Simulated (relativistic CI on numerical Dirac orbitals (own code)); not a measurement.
## Sensitivity of the levels of Fr³⁹⁺ to α and to the nuclear radius

Method of calculation: Dirac-Coulomb-Breit CI, separate exchange-only KLI orbitals for each configuration, derivatives by finite differences, unscaled Slater integrals, QED left out (own radial code, finite nucleus).

Configurations in the expansion (outside the closed core [Ar] 3d10): 4s²4p⁶4d¹⁰4f², 4s²4p⁶4d⁹4f³, 4s²4p⁶4d¹⁰4f5s, 4s²4p⁵4d¹⁰4f³, 4s²4p⁶4d¹⁰4f5p, 4s²4p⁶4d¹⁰5s², 4s4p⁶4d¹⁰4f³, 4s²4p⁶4d¹⁰5s5p. Levels of other configurations are missing.

With x = (α/α₀)² − 1 an excitation energy changes as ω = ω₀ + qx; K = 2q/ω₀ is the relative enhancement. Terms are leading LS components, so labels can repeat. The field-shift factor is F = δν/δ⟨r²⟩ for the transition from the lowest level.

Lowest level 4s²4p⁶4d¹⁰4f² ³H4.

```tsv
Level	ω₀ (cm⁻¹)	q (cm⁻¹)	K	F (GHz/fm²)
4s²4p⁶4d¹⁰4f² ³F2	31414	4951	0.315	0.768
4s²4p⁶4d¹⁰4f² ³H5	79971	78960	1.97	6.06
4s²4p⁶4d¹⁰4f² ¹G4	97558	78390	1.61	6.3
4s²4p⁶4d¹⁰4f² ³F3	99302	79940	1.61	6.41
4s²4p⁶4d¹⁰4f² ³P0	118222	13460	0.228	2.73
4s²4p⁶4d¹⁰4f² ³H6	130712	100200	1.53	8.2
4s²4p⁶4d¹⁰4f² ³P2	145229	77820	1.07	7.03
4s²4p⁶4d¹⁰4f² ³P1	168949	80940	0.958	7.57
4s²4p⁶4d¹⁰4f² ³F4	185334	159200	1.72	12.6
4s²4p⁶4d¹⁰4f² ¹I6	194016	135000	1.39	11.3
4s²4p⁶4d¹⁰4f² ³P2	237609	156700	1.32	13.3
4s²4p⁶4d¹⁰4f² ¹S0	339215	147100	0.867	14.4
4s²4p⁶4d⁹4f³ ⁵H°4	2115305	17860	0.0169	58.5
```

At this charge energies of transitions that change n are usually good to better than 1 %, and those within a shell (Δn = 0) to a few per cent. Terms inside the open d or f shell come out 10 to 20 % too wide with unscaled integrals.
